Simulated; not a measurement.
Species: SiBiH4, charge 0, doublet. SiBiH4 (SMILES [SiH2][BiH2], doublet).
B3LYP-D3(BJ)/def2-TZVP minimum from the program:
```
Si
H 1 1.4885
H 1 1.4905 2 107.66
Bi 1 2.6892 2 114.67 3 -123.97
H 4 1.7969 1 90.09 2 -60.87
H 4 1.8011 5 90.00 1 -91.24
```
Charge 0, spin multiplicity 2.

Total energies in def2-SVP, 13 correlated electrons, 14 frozen orbitals. Radicals and triplets start from unrestricted determinants; spin-orbit coupling is neglected. Cores are frozen in correlated methods (noble-gas shells, and filled d and f shells in the p block). Past Kr the def2 sets carry scalar-relativistic core potentials. Spin-orbit terms, left out, reach several kcal/mol for Br and I, and more for heavier atoms.

```
method    program  energy (Eh)  minus CCSDT(Q) (mEh)
--------  -------  -----------  --------------------
HF        unnamed   -504.65880                228.07
MP2       unnamed   -504.83779                 49.08
CCSD      unnamed   -504.87940                  7.47
CCSD(T)   unnamed   -504.88544                  1.43
CCSDT(Q)  unnamed   -504.88687                  0.00
```

Rough core times of the program's runs on a shared machine: CCSD(T) under 20 s, CCSDT(Q) 5 min.
